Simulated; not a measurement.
Species: C2H6BN, SMILES `N[C@@H]1BC1` with one electron removed (charge 1, multiplicity 2), formula C₂H₆BN.

Question: How many basis functions does frozen-core CCSD(T)/cc-pVTZ // B3LYP-D3(BJ)/def2-TZVP use, how many core orbitals are frozen, and how many electrons are correlated?

Answer: 204 basis functions and 4 frozen orbitals, which leaves 21 correlated electrons. Core time is of the order of hours.
